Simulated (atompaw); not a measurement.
**radium (Ra): PAW (atompaw) pseudisation with PBE, scalar-relativistic reference atom.**

atompaw 4.2.0.5 was run on this input:

```
Ra 88
GGA-PBE scalarrelativistic loggrid 2001 logderivrange -3 5 201
7 7 6 4 0 0
7 0 1
7 1 0
6 2 0
0 0 0
c
c
c
c
c
c
v
c
c
c
c
c
v
c
c
c
v
c
2
3.00 2.75 2.85 2.10
y
3.4
n
y
0.05
n
y
0.05
n
custom rrkj gramschmidtortho sinc
3 0 troulliermartins
3.00
3.00
3.00
3.00
3.00
3.00
PWSCFOUT
UPFDX 0.0125d0 UPFXMIN -7.d0 UPFZMESH 88.d0
END
```

Command:

```bash
atompaw < Ra.input > Ra.log
```

Resulting log (summary file):

```
[... start of the log left out ...]
   Valence                  :     -872.58582849662469

 PAW parameters:
       lmax =            2
         rc =    3.0148020275862750
        irc =         1527
   rc_shape =    2.7555469164983912
    rc_vloc =    2.8525116860106885
    rc_core =    2.1040410237110052
   Vloc: Norm-conserving Troullier-Martins with l= 3;e=   0.0000E+00
   Projector type: RRKJ pseudization + Gram-Schmidt ortho.
   Sinc^2 compensation charge shape zeroed at   2.7555E+00

 Number of basis functions     6
 No.   n  nodes  l      Energy         Cp coeff         Occ
  1    7    6    0   -0.5664335E+00  0.1000000E+01  0.1000000E+01
  2  999    7    0    0.3400000E+01  0.1635065E+00  0.0000000E+00
  3    7    5    1   -0.3422211E+00  0.1000000E+01  0.0000000E+00
  4  999    6    1    0.5000000E-01 -0.9782304E-03  0.0000000E+00
  5    6    3    2   -0.4499021E+00  0.1000000E+01  0.0000000E+00
  6  999    4    2    0.5000000E-01  0.1816052E-02  0.0000000E+00

 Eigenvalues of overlap operator (in the basis of projectors):
    1       -6.59628092E+00
    2        5.24658742E-03
    3        4.49710597E-02
    4        2.22216980E-01
    5        3.05644038E-01
    6        1.05574249E+00

The overlap operator has at least one negative eigenvalue!
It might be not positive definite...
Program is stopping.
This probably means that your projectors are too similar
or that your PAW basis is incomplete.
Advice: try to change your input parameters (f.i. : reference energies).
```

The run stopped because the overlap operator built from these waves and projectors is not positive definite.

The run took about 6.7 s on one core of a shared server CPU.
